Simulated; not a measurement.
Re III, 73 electrons, occupied as [Xe] 4f14 5d4 6p1 (not the ground configuration).

All-electron calculation, scalar-relativistic Kohn-Sham, PW91, spin-polarised, spherical densities, point nucleus; open shells are filled with parallel spins first (spin-orbit coupling, left out, can overturn this in heavy ions). Program: a radial shooting solver on a logarithmic mesh with Libxc functionals.

Energy parts (eV):
| part | energy |
|---|---|
| total | -454233.01 |
| kinetic | 502071.70 |
| electron-nucleus | -1122953.05 |
| Hartree | 175669.98 |
| exchange-correlation | -9021.64 |

Orbitals (lengths in bohr, moments of r in powers of bohr; r(90%) holds 90 % of the orbital's charge):
orbital  occ.  eigenvalue (eV)      <r>  r(90%)
1s up       1        -71694.87  0.01803  0.0329
1s down     1        -71694.86  0.01803  0.0329
2s up       1        -12448.10  0.07620   0.118
2s down     1        -12447.88  0.07620   0.118
2p up       3        -10865.18  0.06834   0.111
2p down     3        -10864.99  0.06834   0.111
3s up       1        -2898.171   0.1974   0.289
3s down     1        -2898.097   0.1974   0.289
3p up       3        -2431.523   0.1979   0.296
3p down     3        -2431.438   0.1979   0.296
3d up       5        -1902.805   0.1792   0.278
3d down     5        -1902.650   0.1792   0.278
4s up       1        -621.5864   0.4405   0.632
4s down     1        -621.3707   0.4405   0.632
4p up       3        -468.5394   0.4686   0.681
4p down     3        -468.3352   0.4685   0.681
4d up       5        -276.6326   0.5001   0.749
4d down     5        -276.3893   0.4998   0.748
5s up       1        -107.2534    1.036    1.49
5s down     1        -105.2576    1.029    1.47
5p up       3         -69.0379    1.203    1.75
5p down     3         -66.4411    1.192    1.73
4f up       7         -63.7119   0.5817   0.958
4f down     7         -63.2461   0.5776   0.948
5d up       4         -26.1352    1.710    2.61
5d down     0         -22.8978    1.711    2.62
6p up       1         -15.7162    3.209    4.63

The highest occupied level is 6p up at -15.716 eV. The configuration is held as typed, so some empty levels lie below it. Spin moment in Bohr magnetons: 5.

Run on one thread of a shared host, so times are rough (Arm Neoverse V2): 0.31 s of CPU time, 0.31 s wall, 15 iterations on 2587 mesh points.
